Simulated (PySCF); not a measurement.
Si(H)2(OMe)(SeH) (CH6OSeSi), SMILES CO[SiH2][SeH]. Atoms are numbered in the order given.

```xyz
10

Si    -0.6818     0.2496    -0.9204
Se     1.2086     0.5161     0.3691
O     -1.9190    -0.5160    -0.1204
C     -1.8359    -1.7954     0.4672
H     -1.1773     1.6082    -1.2368
H     -0.2899    -0.5155    -2.1388
H      1.7607    -0.7941    -0.0265
H     -1.0401    -1.8380     1.2331
H     -2.7975    -2.0211     0.9527
H     -1.6363    -2.5816    -0.2855
```

The structure is a stationary point at B3LYP-D3(BJ)/def2-SVP. The structure was generated by enumeration, and PubChem lists no compound with its InChIKey, so it may never have been made. Other conformers were not sampled.

Level of theory: PySCF with PBE/def2-TZVP.

ESP charges are fitted to the potential on shells at 1.4 to 2.0 van der Waals radii. Atomic charges (e):

```json
[
 {"atom": "Si1", "ESP fit": "0.23", "Mulliken": "0.30", "meta-Löwdin": "0.71"},
 {"atom": "Se2", "ESP fit": "-0.21", "Mulliken": "-0.25", "meta-Löwdin": "-0.24"},
 {"atom": "O3", "ESP fit": "-0.22", "Mulliken": "-0.29", "meta-Löwdin": "-0.57"},
 {"atom": "C4", "ESP fit": "-0.15", "Mulliken": "[?]", "meta-Löwdin": "-0.14"},
 {"atom": "H5", "ESP fit": "0.00", "Mulliken": "-0.01", "meta-Löwdin": "-0.08"},
 {"atom": "H6", "ESP fit": "-0.05", "Mulliken": "-0.03", "meta-Löwdin": "-0.10"},
 {"atom": "H7", "ESP fit": "0.13", "Mulliken": "[?]", "meta-Löwdin": "0.08"},
 {"atom": "H8", "ESP fit": "0.07", "Mulliken": "[?]", "meta-Löwdin": "0.11"},
 {"atom": "H9", "ESP fit": "0.11", "Mulliken": "[?]", "meta-Löwdin": "0.13"},
 {"atom": "H10", "ESP fit": "0.10", "Mulliken": "[?]", "meta-Löwdin": "0.10"}
]
```

Q: Complete the blanks. (Estimate from the structure and the level; the computed values follow.)

A: 
- C4, Mulliken: -0.21
- H7, Mulliken: 0.12
- H8, Mulliken: 0.12
- H9, Mulliken: 0.13
- H10, Mulliken: 0.11

Q: Give the Mayer and Wiberg (Löwdin basis) orders of the bonds. (Estimate from the structure and the level; the computed values follow.)

A: 
```json
[
 {"bond": "Si1–Se2", "Mayer": "1.16", "Wiberg": "1.60"},
 {"bond": "Si1–O3", "Mayer": "1.22", "Wiberg": "1.60"},
 {"bond": "O3–C4", "Mayer": "0.97", "Wiberg": "1.53"},
 {"bond": "Si1–H5", "Mayer": "0.94", "Wiberg": "0.93"},
 {"bond": "Si1–H6", "Mayer": "0.91", "Wiberg": "0.93"},
 {"bond": "Se2–H7", "Mayer": "0.95", "Wiberg": "1.02"},
 {"bond": "C4–H8", "Mayer": "0.96", "Wiberg": "0.93"},
 {"bond": "C4–H9", "Mayer": "0.96", "Wiberg": "0.94"},
 {"bond": "C4–H10", "Mayer": "0.96", "Wiberg": "0.94"}
]
```
